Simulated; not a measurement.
Reactions of `F[Si](F)(Cl)Cl`.

Gas-phase electronic energies from the program, PBE0-D4/def2-TZVP geometries. CCSD(T)/CBS adds triple-zeta CCSD(T) − MP2 to the extrapolated MP2 energy (def2 sets, frozen cores). This one scheme is used for every species. DFT in def2-TZVPP. def2 core potentials past Kr. For Ge, Sb outer-core shells are correlated without core-valence functions, which leaves a few kJ/mol of doubt a bond. Scalar relativity is left out up to krypton. One conformer a species, not always the lowest.

```csv
reaction,CCSD/CBS(def2) (kJ/mol),B2PLYP (kJ/mol),ωB97M-V (kJ/mol),MP2/CBS(def2) (kJ/mol)
`F[Si](F)(Cl)Cl` + `SC[SiH2][SbH2]` → `F[Si](F)(S)Cl` + `ClC[SiH2][SbH2]`,57,56,55,59
`F[Si](F)(Cl)Cl` + `C=C([SiH3])CF` → `F[Si]([SiH3])(Cl)Cl` + `C=C(F)CF`,218,210,208,231
`F[Si](F)(Cl)Cl` + `F[SiH](Cl)S[SiH2]Cl` → `F[Si](Cl)(Cl)S[SiH2]Cl` + `F[SiH](F)Cl`,-6,-5,-6,-9
`F[Si](F)(Cl)Cl` + `C=C[Si](N)(N)F` → `C=C[Si](F)(F)Cl` + `N[Si](N)(F)Cl`,-25,-25,-25,-24
`F[Si](F)(Cl)Cl` + `[SiH3]C[CH2][GeH3]` → `F[Si](Cl)(Cl)[GeH3]` + `FCC[SiH3]`,195,187,184,207
`F[Si](F)(Cl)Cl` + `C=C[Si@H](Cl)C#C[Si@H](C)Cl` → `C[SiH](Cl)C#C[Si](F)(F)Cl` + `C=C[SiH](Cl)Cl`,-6,-7,-6,-5
`F[Si](F)(Cl)Cl` + `C#CC[SiH](F)Cl` → `C#C[Si](F)(Cl)Cl` + `FC[SiH](F)Cl`,207,201,202,215
`F[Si](F)(Cl)Cl` + `O[Si@@H](Cl)O[Si@H](F)Cl` → `O[SiH](Cl)O[Si](F)(F)Cl` + `F[SiH](Cl)Cl`,0,1,3,2
`F[Si](F)(Cl)Cl` + CH₃SH → `CS[Si](F)(F)Cl` + HCl,34,35,33,31
`F[Si](F)(Cl)Cl` + `C[SiH](F)O[SiH2]O` → `O[SiH2]O[Si](F)(Cl)Cl` + `C[SiH](F)F`,-11,-10,-9,-11
```

Give the CCSD(T)/CBS values in the same order. (An estimate is asked.)

The calculation gave: 56, 216, -7, -24, 194, -6, 206, 1, 31, -10 kJ/mol.

Largest T1 diagnostic: 0.013, for `SC[SiH2][SbH2]`.

Wall times of runs on species here (2 to 17 atoms): PBE0-D4/def2-TZVPP single point (31 runs), 0.2 to 10 s each on 2 to 4 threads, plus one NVIDIA H100 GPU for 10 of the runs; PBE0-D4/def2-TZVP vibrational analysis (17 runs), 1.5 s to 3.3 min each on 2 to 4 threads, plus one NVIDIA H100 GPU for 2 of the runs. They ran on various AMD EPYC, Arm Neoverse and Intel Xeon processors (where recorded). Some hosts and some GPUs were shared with other jobs. The program was a development build.
